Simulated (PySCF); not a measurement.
How exact exchange moves a shielding

Molecule: `C[Se](=O)(=O)[SiH3]`, CH6O2SeSi.

Mapped SMILES: `[CH3:1][Se:2](=[O:3])(=[O:4])[SiH3:5]` (H(Xn): hydrogen on atom n).

GIAO shieldings (ppm, equivalent atoms averaged) in PySCF 2.14.0 with density-fitted response routines on the PBE0-D3(BJ)/def2-SVP geometry, basis pcSseg-2, gas phase, non-relativistic:

```csv
functional,exact exchange (%),σ(C1),σ(Se2),σ(O3/O4),σ(Si5)
BLYP,0,126.0,750.2,13.0,369.2
BP86,0,130.4,785.6,17.8,379.4
PBE,0,131.0,804.1,19.0,382.3
B3LYP,20,132.7,777.2,48.0,378.5
PBE0,25,139.0,838.8,62.9,394.1
mPW1PW91,25,138.4,827.4,62.4,392.1
HF,100,156.0,1007.0,171.4,431.5
```

(1) Fit each shielding as a line in the percentage of exact exchange.

(2) What does the line predict for BHandHLYP (50 %), and what does the run give?

Answers

(1) σ(C1) = 129.7 + 0.27 x (rms 2.2 ppm); σ(Se2) = 771.4 + 2.30 x (rms 22.3 ppm); σ(O3/O4) = 18.7 + 1.55 x (rms 3.7 ppm); σ(Si5) = 376.2 + 0.55 x (rms 5.3 ppm). The functionals also differ in their semilocal parts, which the line can't hold; Hartree–Fock has no correlation at all.

(2) σ(C1): 143.2 predicted, 141.7 computed; σ(Se2): 886.4 predicted, 846.4 computed; σ(O3/O4): 96.2 predicted, 97.6 computed; σ(Si5): 403.7 predicted, 395.4 computed ppm.

Cost: 8 timed runs behind this (inputs of 11 atoms) took 46 to 64 s of wall time each (median 55 s), on one thread of Arm Neoverse V1. Of these: mPW1PW91/pcSseg-2 NMR shielding, 46 s; B3LYP/pcSseg-2 NMR shielding, 49 s; BP86/pcSseg-2 NMR shielding, 63 s; BLYP/pcSseg-2 NMR shielding, 64 s. The times give a sense of scale, and aren't a controlled comparison. The hosts were shared with other jobs, which can slow a run.
